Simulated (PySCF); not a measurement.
Dipole response of Pa³⁺ (protactinium, charge +3)

[Rn] 5f2, one real determinant. Computed with PySCF 2.14 in ANO-RCC-VTZP (9s8p6d4f2g1h, 120 functions), with the spin-free X2C one-electron Hamiltonian (Gaussian nucleus). Coupled (time-dependent) response in atomic units; α is the mean over directions. The basis has no added diffuse functions, which lowers α and C₆.

```csv
method,mean α (bohr³),"α xx, yy, zz",C₆ (like pair),S(−4)
UHF,13.71,"12.90, 15.34, 12.90",81.24,614.8
```

S(−4) is the Cauchy moment in α(ω) = α(0) + S(−4) ω² + …

Spin-orbit coupling is absent.

α(iu) at UHF:

```
u (hartree)  α(iu) (bohr³)
          0          13.71
     0.0500          12.53
      0.100          10.89
      0.200          9.271
      0.300          8.508
      0.500          7.380
      0.750          6.096
       1.00          4.992
       1.50          3.422
       2.00          2.476
       3.00          1.486
       5.00         0.7212
```

For an ion, C₆ is the dispersion term alone; charge-induced terms of lower order in 1/R come first.

The components differ because the open shell of this determinant is not spherical; for a pure term their mean is the scalar polarisability.

⟨L²⟩ = 24.05 against 30 for a pure H term, so this real determinant mixes terms. Spin-orbit coupling, absent here, splits the open shell strongly.
